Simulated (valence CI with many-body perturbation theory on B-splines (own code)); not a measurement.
**Cf LXVIII: calculated level list**

Computed by relativistic CI+MBPT: three valence electrons over a frozen Dirac-Fock core [Ar] 3d10, a basis of 11 s, 11 p, 9 d, 7 f, 5 g, 2 h, 1 i functions for each j, with the one-electron correlation potential Σ1, the two-electron term Σ2, the three-electron term Σ3, Breit, model QED; selected CI, second order for the rest (own B-spline code, finite nucleus).

No measured spectrum was set against this ion. As an estimate, large intervals hold to a few tenths of a per cent, small ones and those within an open d or f shell to about a per cent.

Levels 46 to 71 of 71, with energies above the lowest level, (4s^2 4p1/2) J=1/2. "Leading %" is the weight of the configuration and term that name the level; weights of strongly mixed levels are sums over their largest components and can fall short. In the jj column 3d3/2^4 stands for four electrons in 3d with j = 3/2. Lifetimes count E1, E2, E3, M1 and M2 decay at the calculated energies, and are blank where another channel may lead or the interval is too uncertain; long ones can be off by a factor of two.

```
No.  Configuration  Term    J  E (Ry)  Leading %  Lifetime                Leading jj
 46       4s 4p 4d   2D°  5/2  101.51         45    443 fs     4s 4p3/2 4d5/2 (99 %)
 47       4s 4p 4d   2F°  7/2  102.07         55    490 fs     4s 4p3/2 4d5/2 (97 %)
 48       4s 4p 4d   2D°  3/2  102.21         44    470 fs     4s 4p3/2 4d5/2 (96 %)
 49       4s 4p 4d   2F°  7/2  102.94         64    127 fs     4s 4p3/2 4d5/2 (99 %)
 50         4p2 4f   2F°  7/2  103.32         37   1.43 ps      4p1/2^2 4f7/2 (99 %)
 51       4s 4p 4d   2P°  1/2  103.42         84    553 fs     4s 4p3/2 4d5/2 (97 %)
 52       4s 4p 4d   2P°  3/2  103.85         73    119 fs     4s 4p3/2 4d5/2 (99 %)
 53       4s 4p 4d   2D°  5/2  104.20         61    113 fs     4s 4p3/2 4d5/2 (97 %)
 54         4p2 4d    2F  5/2  106.87         49    231 fs  4p1/2 4p3/2 4d3/2 (97 %)
 55         4p2 4d    4F  3/2  107.13         41    167 fs  4p1/2 4p3/2 4d3/2 (99 %)
 56         4p2 4d    4D  1/2  107.17         81    167 fs  4p1/2 4p3/2 4d3/2 (99 %)
 57         4p2 4d    2G  7/2  107.63         54    172 fs  4p1/2 4p3/2 4d3/2 (97 %)
 58         4p2 4d    2D  3/2  108.99         41   67.5 fs  4p1/2 4p3/2 4d3/2 (96 %)
 59         4p2 4d    2D  5/2  109.11         36   71.5 fs  4p1/2 4p3/2 4d3/2 (94 %)
 60         4p2 4d    2P  1/2  109.19         37   76.4 fs  4p1/2 4p3/2 4d3/2 (95 %)
 61         4s 4d2    4F  3/2  113.26         74   61.0 fs         4s 4d3/2^2 (96 %)
 62         4p2 4d    4D  7/2  113.60         49    180 fs  4p1/2 4p3/2 4d5/2 (99 %)
 63         4s 4d2    4F  5/2  113.96         39   57.3 fs         4s 4d3/2^2 (88 %)
 64         4p2 4d    2G  9/2  113.96         62    281 fs  4p1/2 4p3/2 4d5/2 (95 %)
 65         4p2 4d    2P  3/2  114.31         50    178 fs  4p1/2 4p3/2 4d5/2 (97 %)
 66         4p2 4d    2D  5/2  114.48         38    155 fs  4p1/2 4p3/2 4d5/2 (91 %)
 67         4s 4d2    4P  1/2  114.70         52   56.7 fs         4s 4d3/2^2 (94 %)
 68         4p2 4d    4P  5/2  115.45         42    146 fs  4p1/2 4p3/2 4d5/2 (96 %)
 69         4p2 4d    2F  7/2  115.47         62    189 fs  4p1/2 4p3/2 4d5/2 (93 %)
 70         4p2 4d    2D  3/2  115.88         60    169 fs  4p1/2 4p3/2 4d5/2 (95 %)
 71         4p2 4d    2P  1/2  115.91         53    204 fs  4p1/2 4p3/2 4d5/2 (95 %)
```

Time and hardware: the calculation behind this took 1.7 min on one thread of Arm Neoverse V2. The host was shared, so the time is rough.
